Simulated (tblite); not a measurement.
C₃H₈O₃SSi.
SMILES with atom numbers: `[CH3:1][S:2](=[O:3])(=[O:4])/[CH:5]=[CH:6]\[O:7][SiH3:8]` (hydrogens: H9, H10, H11 on C1; H12 on C5; H13 on C6; H14, H15, H16 on Si8)

Structure used (GFN2-xTB), in Å, numbered top down from 1:
```xyz
16
C3H8O3SSi angstrom
C     -1.933    0.693    0.431
S     -1.216   -0.970    0.375
O     -0.252   -1.095    1.436
O     -2.289   -1.926    0.343
C     -0.362   -1.049   -1.194
C      0.690   -0.267   -1.376
O      1.064    0.646   -0.488
Si     2.254    0.712    0.643
H     -2.439    0.797    1.382
H     -2.635    0.778   -0.387
H     -1.127    1.410    0.345
H     -0.717   -1.770   -1.903
H      1.288   -0.301   -2.287
H      3.537    0.708   -0.073
H      2.202   -0.392    1.581
H      1.928    2.034    1.162
```

Calculated harmonic vibrations of the isolated species, GFN2-xTB (tblite), most abundant isotopes, no scaling. This tight-binding method is rough: wavenumbers can miss measured ones by several per cent, in bad cases by 10 to 20. Modes of hydrogen on silicon can be 10 to 20 % off. One conformer, not necessarily the lowest.

Harmonic wavenumbers (cm⁻¹): 53.1, 65.9, 111.2, 126.6, 138.7, 149.9, 203.2, 263.2, 300.0, 353.8, 439.1, 478.8, 563.1, 591.2, 641.1, 678.7, 699.5, 738.0, 761.4, 798.6, 804.5, 823.2, 851.2, 861.5, 875.0, 1042.8, 1112.1, 1244.9, 1255.4, 1265.8, 1289.0, 1421.0, 1430.7, 1663.4, 2206.3, 2316.3, 2382.1, 2955.5, 3065.2, 3082.3, 3094.6, 3162.4.

A = 2854, B = 968.2, C = 900.9 MHz; mass 151.996 u (most abundant isotopes); point group C1, symmetry number 1.

Q: Zero-point energy?

A: ½Σν̃ = 23180 cm⁻¹ = 66.28 kcal/mol.

Q: What is S at 273.15 K and 1 bar for an ideal gas of classical rigid rotors and harmonic oscillators?

A: Translation 40.56, rotation 28.99, vibration 29.73: S = 99.3 cal/(mol K).

Q: And Cp and H(273.15 K) − H(0)?

A: Cp = 38.08 cal/(mol K), of which vibrations give 30.14 (their classical limit is 42 R = 83.5); H(273.15 K) − H(0) = 6.47 kcal/mol without the zero-point energy, 4.30 from vibrations.

Q: What must be added to the electronic energy to get the Gibbs energy at 273.15 K and 1 bar?

A: ZPE + [H(273.15 K) − H(0)] − T·S = 66.28 + 6.47 − 27.12 = 45.63 kcal/mol.

Q: Which modes carry the vibrational entropy at 273.15 K?

A: 53.1 cm⁻¹: 4.53; 65.9 cm⁻¹: 4.10; 111.2 cm⁻¹: 3.08; 126.6 cm⁻¹: 2.83; 138.7 cm⁻¹: 2.65; 149.9 cm⁻¹: 2.51 cal/(mol K); the other 36 give 10.03 together.

Hindered rotation and anharmonicity are outside this model. Other conformers, if any are populated, would add a mixing term that is left out. The structure is chiral; the term R ln 2 for an equal mix with its mirror image is left out.

The GFN2-xTB harmonic vibrations run behind this (16 atoms in its input) took 0.5 s of wall time on one thread of Arm Neoverse V2. The host was shared with other jobs, which can slow a run.
